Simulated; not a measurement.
Exchange energies: the exact (Fock) value of the Kohn-Sham orbitals and density-functional approximations, as 100 (|E| - |E exact|)/|E exact|, negative where the magnitude is too small. Species: B+ [He] 2s2; Ac3+ [Rn]; Rf3+ [Rn] 5f14 7s1. All-electron calculation, non-relativistic Kohn-Sham, r2SCAN, spin-polarised, spherical densities, point nucleus; meta-GGA in the generalised Kohn-Sham scheme. Program: a radial shooting solver on a logarithmic mesh with Libxc functionals. Every spin shell is full or empty, so the densities are truly spherical. Functionals are evaluated on that one density, not self-consistently.

functional	B+	Ac3+	Rf3+
exact (hartree)	-3.48886	-407.967	-527.374
LDA	-13.02	-3.69	-3.36
B88	-0.23	+0.01	+0.06
PBE	-1.04	-0.39	-0.32
PBEsol	-5.38	-1.78	-1.60
revPBE	+0.21	-0.31	-0.25
PW86	+0.65	-0.48	-0.46
OPTX	-0.02	+1.95	+2.21
AM05	-10.25	-3.51	-3.21
SOGGA	-5.52	-1.79	-1.61
G96	-0.22	+0.42	+0.49
EV93	+4.66	-0.60	-0.56
TPSS	+0.46	-0.50	-0.48
r2SCAN	-0.32	-0.24	-0.23
TASK	-2.40	-1.78	-1.63

Time and hardware: 3 timed runs behind this took 0.06 to 0.24 s of wall time each, on one thread (processor not recorded).
